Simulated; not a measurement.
The numbers below are computed, except where a source is named.
Problem. Isoelectronic series with 80 electrons, each ion in its NIST ground configuration. Code: a radial shooting solver on a logarithmic mesh with Libxc functionals. Model: scalar-relativistic Kohn-Sham, r2SCAN, spin-unpolarised, spherical densities, finite nucleus; meta-GGA in the generalised Kohn-Sham scheme; Fermi nuclear charge, rms radius of each element as measured or else 0.836 A^(1/3) + 0.57 fm. Total energies (hartree) and mean radii <r> (bohr):

ion,configuration,E (hartree),6s,5d
Hg,[Hg],-19620.2429,2.672,1.494
Tl+,[Hg],-20242.8632,2.372,1.379
Pb2+,[Hg],-20877.7738,2.164,1.290
Bi3+,[Hg],-21525.1003,2.005,1.216
Po4+,[Hg],-22184.8995,1.877,1.155
Rn6+,[Hg],-23542.4019,1.676,1.054
Fr7+,[Hg],-24240.5762,1.596,1.012
Ra8+,[Hg],-24951.7428,1.524,0.9737
Ac9+,[Hg],-25676.3662,1.460,0.9392
Th10+,[Hg],-26413.8004,1.402,0.9076

Estimate the row of At5+ ([Hg]).

Solution. E (hartree) -22857.4748; 6s 1.769; 5d 1.101.

Run times: 11 timed runs behind this needed 0.1 to 0.11 s of wall time each (median 0.1 s), on one thread (processor not recorded).
